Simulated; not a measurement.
`OC(F)([SiH3])[SeH]` + H₂ → `OC(F)[SiH3]` + H₂Se at 500 K and 1 bar (hydrogenolysis of a C–Se bond).

Calculated with an electronic-structure code (gas phase, PBE0-D4/def2-TZVP geometries, no zero-point term in ΔE). CCSD(T)/CBS adds triple-zeta CCSD(T) − MP2 to the extrapolated MP2 energy (def2 sets, frozen cores). This one scheme is used for every species. For Se outer-core shells are correlated without core-valence functions, which leaves a few kJ/mol of doubt a bond. Scalar relativity is left out up to krypton. Each species was taken in one conformer, which may not be the lowest.

| species | CCSD(T)/CBS energy (Eh) | H − E (kJ/mol) | S (J/(mol·K)) |
| --- | --- | --- | --- |
| `OC(F)([SiH3])[SeH]` | -2905.77943 | 198.1 | 432.0 |
| H₂ | -1.17544 | 41.0 | 145.5 |
| `OC(F)[SiH3]` | -505.08050 | 194.4 | 366.3 |
| H₂Se | -2401.89790 | 53.1 | 237.8 |

H − E and S are ideal-gas, rigid-rotor, harmonic terms from PBE0-D4/def2-TZVP, for one conformer and one mirror image of each species. For small species the MP2-based limit differs from directly extrapolated CCSD(T) by up to some mEh (0.8 for H₂); such offsets cancel only in part. 1 Eh = 2625.50 kJ/mol, R = 8.31446 J/(mol·K).

Q: By hand: ΔE, ΔH, ΔS and ΔG.

A: ΔE = (-505.08050) + (-2401.89790) − (-2905.77943) − (-1.17544) = -0.02353 Eh = -61.8 kJ/mol. Δ(H − E) = 194.4 + 53.1 − 198.1 − 41.0 = 8.4, so ΔH = -53.4 kJ/mol. ΔS = 366.3 + 237.8 − 432.0 − 145.5 = 26.6 J/(mol·K). ΔG = -53.4 − 500 × (26.6)/1000 = -66.7 kJ/mol.

Q: By hand: the equilibrium constant, and the temperature at which ΔG would vanish if ΔH and ΔS stayed fixed.

A: log₁₀ K = −ΔG/(RT ln 10) = 7.0. ΔH and −TΔS have one sign here, so there is no such temperature.

ΔH outweighs TΔS. A doubt of 5 kJ/mol in ΔE shifts log₁₀ K by 0.5 here. Other conformers and mirror images would add mixing entropy, several J/(mol·K) or more a flexible species. These are equilibria of isolated gas molecules and say nothing of rates. Largest T1 diagnostic: 0.012 (customary marks: 0.02 for closed shells, 0.045 for open ones).

Wall-clock times of runs on species here (2 to 10 atoms): PBE0-D4/def2-TZVP relaxation (4 runs), 0.15 to 42 s each; PBE0-D4/def2-TZVP vibrational analysis (4 runs), 0.15 s to 2.7 min each. They ran on 2 to 4 threads of various AMD EPYC and Arm Neoverse processors (where recorded). Some hosts were shared, and the program was a development build.
